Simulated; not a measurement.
CH$_{3}$ClFOSTa (`C[O][Ta]([F])(=[S])[Cl]`), 9 atoms. Total charge 0; spin multiplicity 1. Correlated methods include outer-core shells of Ta, which these sets cover unevenly. Ta takes the def2 core potential. Hardware: A = 2 threads of an AMD EPYC 7R13 on a shared host; B = 2 threads of an AMD EPYC 7R13 on a shared host and a share of an NVIDIA H100 80 GB. Correlated methods freeze the cores. Open-shell runs search over several starts.

(1) How many basis functions does each run have, and how long does it take? UKS ωB97M-V/def2-TZVPP energy of the cation [B]; RKS PBE0-D4/def2-SVP energy [A]; RKS PBE0-D4/def2-QZVPP energy [B]; UKS r2SCAN-D4/def2-TZVPP energy of the cation [B]; UKS B3LYP-D4/def2-TZVPP energy of the cation [B]; UKS B2PLYP (frozen core)/def2-TZVPP energy of the cation [B]; UHF-CCSD(T)/def2-TZVPP energy of the cation [B]; direct RPA on PBE orbitals/def2-TZVPP energy [B]; RKS ωB97M-V/def2-SVP energy [A]; RHF-MP2/def2-TZVPP energy [B]; UHF-MP2/def2-QZVPP energy of the cation [B]; RKS r2SCAN-D4/def2-TZVPP energy and forces [B]. (Best estimate.)

Answers

(1) Computed: Other jobs shared the machine, so times are rough.

| level | job | functions | wall time | peak host memory (GiB) |
| --- | --- | --- | --- | --- |
| RKS PBE0-D4/def2-SVP | energy [A] | 125 | 3 s | 0.59 |
| RKS r2SCAN-D4/def2-TZVPP | energy and forces [B] | 275 | 9.5 s | 0.87 |
| RKS ωB97M-V/def2-SVP | energy [A] | 125 | 13 s | 0.59 |
| RHF-MP2/def2-TZVPP | energy [B] | 275 | 15 s | 0.81 |
| UKS r2SCAN-D4/def2-TZVPP | energy of the cation [B] | 275 | 21 s | 1 |
| UKS ωB97M-V/def2-TZVPP | energy of the cation [B] | 275 | 21 s | 1.2 |
| RKS PBE0-D4/def2-QZVPP | energy [B] | 482 | 26 s | 1.1 |
| UKS B3LYP-D4/def2-TZVPP | energy of the cation [B] | 275 | 26 s | 0.93 |
| UKS B2PLYP (frozen core)/def2-TZVPP | energy of the cation [B] | 275 | 34 s | 1.2 |
| UHF-MP2/def2-QZVPP | energy of the cation [B] | 482 | 36 s | 1.1 |
| direct RPA on PBE orbitals/def2-TZVPP | energy [B] | 275 | 45 s | 1.2 |
| UHF-CCSD(T)/def2-TZVPP | energy of the cation [B] | 275 | 50 s | 0.9 |

B3LYP here is the variant with VWN-RPA as its local correlation; programs differ in this.
